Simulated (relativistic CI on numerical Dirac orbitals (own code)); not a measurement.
# Electric-dipole transitions in Fm⁹¹⁺

Method of calculation: Dirac-Coulomb-Breit CI, orbitals from a KLI potential per configuration, QED by a radiative potential, unscaled Slater integrals (own radial code, finite nucleus).

Configurations in the expansion (outside the closed core 1s2): 2s2 2p5, 2s 2p6, 2s2 2p4 3s, 2s2 2p4 3p, 2s2 2p4 3d, 2p6 3s, 2p6 3p, 2p6 3d, 2s 2p5 3s, 2s 2p5 3p, 2s 2p5 3d, 2s2 2p4 4s, 2s2 2p4 4p, 2s2 2p4 4d, 2s2 2p4 4f, 2s2 2p3 3s2, 2s2 2p3 3s 3p, 2s2 2p4 5s, 2s2 2p3 3s 3d, 2s2 2p4 5p, 2s2 2p3 3p2, 2s2 2p4 5d, 2s2 2p4 5f, 2s2 2p4 5g, 2s2 2p3 3p 3d, 2s 2p5 4s, 2s 2p4 3s2, 2s2 2p3 3d2, 2s 2p5 4p, 2s 2p5 4d, 2s 2p5 4f, 2s 2p4 3s 3p, 2s 2p4 3s 3d, 2s 2p4 3p2, 2s 2p4 3p 3d, 2s 2p5 5s. Levels of other configurations are missing.

```tsv
λ vac (nm)	Lower	Upper	A (s⁻¹)	log gf	S velocity/length
0.05266	2s2 2p5 2P°_1/2 [2]	2s2 2p4 3d 2D_3/2 [221]	8.45e+15	0.15	1.00
0.05283	2s2 2p5 2P°_3/2 [1]	2s2 2p4 4d 2P_3/2 [76]	6.74e+15	0.05	0.99
0.05284	2s2 2p5 2P°_3/2 [1]	2s2 2p4 4d 2D_5/2 [75]	5.37e+15	0.13	1.00
0.05295	2s 2p6 2S_1/2 [3]	2s 2p5 3d 2P°_3/2 [263]	6.18e+15	0.02	0.99
0.06945	2s2 2p5 2P°_3/2 [1]	2s2 2p4 3d 2D_5/2 [25]	3.30e+15	0.16	1.00
0.06945	2s2 2p5 2P°_1/2 [2]	2s2 2p4 3d 2P_1/2 [97]	1.03e+16	0.17	1.00
0.06948	2s2 2p5 2P°_1/2 [2]	2s2 2p4 3d 2D_3/2 [96]	9.96e+15	0.46	1.00
0.06951	2s 2p6 2S_1/2 [3]	2s 2p5 3d 2P°_3/2 [119]	7.18e+15	0.32	0.99
0.06969	2s2 2p5 2P°_3/2 [1]	2s2 2p4 3d 2P_3/2 [24]	6.99e+15	0.31	1.00
0.06969	2s2 2p5 2P°_3/2 [1]	2s2 2p4 3d 2D_5/2 [23]	6.23e+15	0.43	1.00
0.06989	2s 2p6 2S_1/2 [3]	2s 2p5 3d 2P°_1/2 [116]	1.00e+16	0.17	0.99
0.07003	2s 2p6 2S_1/2 [3]	2s 2p5 3d 2D°_3/2 [115]	3.07e+15	-0.04	0.99
0.19771	2s2 2p4 3p 4D°_7/2 [10]	2s2 2p4 4d 4F_9/2 [72]	4.95e+14	0.46	1.00
0.19774	2s2 2p4 3p 2D°_5/2 [11]	2s2 2p4 4d 2F_7/2 [73]	3.81e+14	0.25	1.00
0.20327	2s2 2p4 3d 2F_7/2 [15]	2s2 2p4 4f 2G°_9/2 [77]	9.87e+14	0.79	1.00
0.20333	2s2 2p4 3d 2D_3/2 [19]	2s2 2p4 4f 2F°_5/2 [88]	9.41e+14	0.54	0.99
0.20336	2s2 2p4 3d 4D_5/2 [17]	2s2 2p4 4f 2G°_7/2 [78]	7.43e+14	0.57	1.00
0.21319	2s2 2p4 3d 4F_9/2 [20]	2s2 2p4 4f 4G°_11/2 [83]	1.00e+15	0.91	1.00
0.21320	2s2 2p4 3d 2F_7/2 [21]	2s2 2p4 4f 2G°_9/2 [84]	8.67e+14	0.77	1.00
0.21382	2s2 2p4 3d 2D_5/2 [25]	2s2 2p4 4f 2F°_7/2 [89]	9.71e+14	0.73	0.99
0.21514	2s2 2p4 3d 2P_3/2 [24]	2s2 2p4 4f 2D°_5/2 [87]	6.55e+14	0.44	0.99
0.21515	2s2 2p4 3d 2D_5/2 [23]	2s2 2p4 4f 2F°_7/2 [85]	7.39e+14	0.61	0.99
0.46345	2s2 2p4 4f 2G°_9/2 [77]	2s2 2p4 5g 2H_11/2 [151]	3.02e+14	1.07	1.00
0.46353	2s2 2p4 4f 2G°_7/2 [78]	2s2 2p4 5g 2H_9/2 [152]	2.62e+14	0.93	1.00
0.47205	2s2 2p4 4f 4G°_11/2 [83]	2s2 2p4 5g 4H_13/2 [156]	3.05e+14	1.15	1.00
0.47207	2s2 2p4 4f 2G°_9/2 [84]	2s2 2p4 5g 2H_11/2 [157]	2.80e+14	1.05	1.00
0.47231	2s2 2p4 4f 2F°_7/2 [89]	2s2 2p4 5g 2G_9/2 [165]	3.04e+14	1.01	1.00
0.47252	2s2 2p4 4f 2F°_7/2 [85]	2s2 2p4 5g 2G_9/2 [158]	2.60e+14	0.94	1.00
0.64114	2s2 2p4 3s 4P_5/2 [4]	2s2 2p4 3p 4D°_7/2 [10]	3.72e+13	0.26	1.02
0.64586	2s2 2p4 3p 2D°_5/2 [7]	2s2 2p4 3d 2F_7/2 [15]	2.60e+13	0.11	1.01
```

Terms are leading LS components. Brackets give the number of a level in order of energy, since labels repeat. The list gives strong lines, with weight on those to low levels, among the lowest 284 of 1520 levels, so that lines to higher ones, which can be the strongest, are missing. Levels whose partners in the same complex of configurations lie outside the list can be far off, and so can their lines. Rates are taken at the computed energies, electric ones in the length gauge. A velocity-to-length ratio far from 1 marks an uncertain rate.

At this charge energies of transitions that change n are usually good to better than 1 %, and those within a shell (Δn = 0) to a few per cent.

LS names give the leading component of a level, which can be under half, so a name can repeat, a term be missing and a line seem to break the LS rules.

Cost: the run behind this took 3.2 s (wall time) on one thread (processor not recorded).
